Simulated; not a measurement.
Saddle point of CH8BNO, closed shell (CH₅N ([CH3][NH2]) + BH₃O ([BH2][OH]) → CH₆BN ([BH2][NH][CH3]) + H₂O; bonds formed: O2–H5; dative contacts that become bonds: B1–N6; bonds broken: B1–O2, H5–N6), PBE0-D4/def2-TZVP structure:

```xyz
12
angstrom
B 0.4987 -0.7425 0.7592
O 1.5654 0.4567 1.0523
H 1.1069 -1.7782 0.7205
H -0.4087 -0.6626 1.5512
H 1.0896 0.6786 0.0399
N 0.1618 -0.1381 -0.6296
C -1.1791 0.3472 -0.9084
H 1.2529 1.0496 1.7420
H 0.5282 -0.6681 -1.4085
H -1.5083 0.9894 -0.0895
H -1.9063 -0.4666 -0.9991
H -1.2015 0.9344 -1.8302
```

Energies are electronic, without zero-point energy. Barriers and step energies count from the start structure reached by relaxing down the imaginary mode; all methods use the PBE0-D4 structures, on which another method's saddle can fall below an end. Basis: def2-TZVPP, with def2-QZVPP for the basis limit; cores frozen in the correlated methods. B3LYP uses VWN-RPA correlation. Extrapolation: Hartree–Fock as exp(−7.88 √X), correlation as X^−2.97.

| method | barrier (kJ/mol) | step energy (kJ/mol) |
| --- | --- | --- |
| SPW92 | ? | 68.5 |
| PBE-D4 | 95.2 | 43.7 |
| BLYP-D4 | 104.4 | 31.0 |
| r2SCAN-D4 | 106.3 | 47.7 |
| B97M-V | 120.1 | 45.9 |
| PBE0-D4 | ? | 48.2 |
| B3LYP-D4 | 112.7 | 36.0 |
| r2SCAN0-D4 | ? | 50.5 |
| BHLYP-D4 | 127.1 | 40.8 |
| CAM-B3LYP-D4 | 113.7 | 42.1 |
| wB97X-V | 114.2 | 46.5 |
| wB97M-V | 112.5 | 44.2 |
| B2PLYP | 114.0 | 37.6 |
| PBE-QIDH | 113.9 | 51.4 |
| RPA on PBE | 113.5 | 42.0 |
| HF | 153.3 | 27.0 |
| MP2 | 111.3 | 46.1 |
| CCSD | 123.0 | 43.3 |
| CCSD(T) | 116.5 | 44.7 |

(1) Fill in the withheld barriers. (An estimate is asked for; the value comes from the calculation.)

No T1 diagnostic of these runs exceeds 0.012.

Answers

(1) By the calculation: SPW92 82.1; PBE0-D4 106.9; r2SCAN0-D4 113.7 kJ/mol. Each is the energy of the saddle less that of the start structure, by the same method.

For comparison, the barrier by CCSD(T) at an estimated basis limit (MP2 extrapolated from triple and quadruple zeta, plus CCSD(T) − MP2 in triple zeta) is 117.1 kJ/mol.

Labels in which every atom is bracketed show which atoms are joined, not bond orders.

For scale, one of the runs: CCSD(T)/def2-TZVPP, 236 basis functions, launched by `dft run in.yaml --threads 4 --pin off --events-out ev --progress --plain --max-ram 9574MiB`. Time: 90 s of wall clock on 4 CPU threads of an Arm Neoverse V2; the host was shared. Peak host memory: 4.6 GiB.
